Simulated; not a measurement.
Values are calculated unless marked as measured or tabulated.
Pa X, 82 electrons, occupied as [Kr] 4d10 4f14 5s2 5p5 5d10 6s2 6p3 (not the ground configuration).

Level of theory: scalar-relativistic Kohn-Sham, BLYP, spin-polarised, spherical densities, finite nucleus; open shells are filled with parallel spins first (spin-orbit coupling, left out, can overturn this in heavy ions); Fermi nuclear charge, rms radius 5.6995 fm (a radial shooting solver on a logarithmic mesh with Libxc functionals).

Energy parts (hartree):
total: -27166.5264
kinetic: 31772.1551
electron-nucleus: -68213.4801
Hartree: 9733.5993
exchange-correlation: -458.8007

Orbitals (lengths in bohr, moments of r in powers of bohr; r(max) is where P^2 peaks):
orbital  occ.  eigenvalue (hartree)    r(max)   <1/r>
1s up       1             -4153.949  0.008290   120.2
1s down     1             -4153.933  0.008290   120.2
2s up       1             -777.5812   0.04913   28.33
2s down     1             -777.5728   0.04913   28.33
2p up       3             -649.7059   0.04184   23.82
2p down     3             -649.6931   0.04184   23.82
3s up       1             -199.2758    0.1390   10.46
3s down     1             -199.2655    0.1390   10.46
3p up       3             -163.6539    0.1414   9.183
3p down     3             -163.6426    0.1414   9.182
3d up       5             -132.1094    0.1155   8.531
3d down     5             -132.0984    0.1155   8.531
4s up       1             -54.03940    0.3096   4.561
4s down     1             -54.02218    0.3096   4.561
4p up       3             -42.38396    0.3303   4.025
4p down     3             -42.36627    0.3303   4.026
4d up       5             -30.44198    0.3335   3.637
4d down     5             -30.42250    0.3335   3.638
4f up       7             -17.72292    0.2904   3.293
4f down     7             -17.70193    0.2904   3.294
5s up       1             -15.58603    0.6441   2.063
5s down     1             -15.52357    0.6439   2.063
5p up       3             -11.94762    0.7132   1.793
5p down     2             -11.88530    0.7135   1.793
5d up       5              -8.02696    0.8029   1.508
5d down     5              -7.96246    0.8033   1.510
6s up       1              -5.78958     1.314  0.9718
6s down     1              -5.67894     1.307  0.9777
6p up       3              -4.68852     1.497  0.8412
6p down     0              -4.57099     1.494  0.8393

The highest occupied level is 6p up at -127.58 eV. The density falls to 0.001 e/bohr^3 at r = 2.89 bohr. Spin moment in Bohr magnetons: 4. Summed over all electrons, <r^2> = 30.35 bohr^2, which gives a Langevin (diamagnetic) susceptibility term of -24 x 10^-6 cm^3/mol. The electron density at the nucleus is 6.302e+06 e/bohr^3 (large components only). The spin density at the nucleus is -36.49 e/bohr^3 (1s -14.29, 2s 4.44, 3s 5.44, 4s 3.91, 5s -4.56, 6s -31.44).

Run time: the calculation behind this took 0.29 s (wall time) on one thread (processor not recorded).
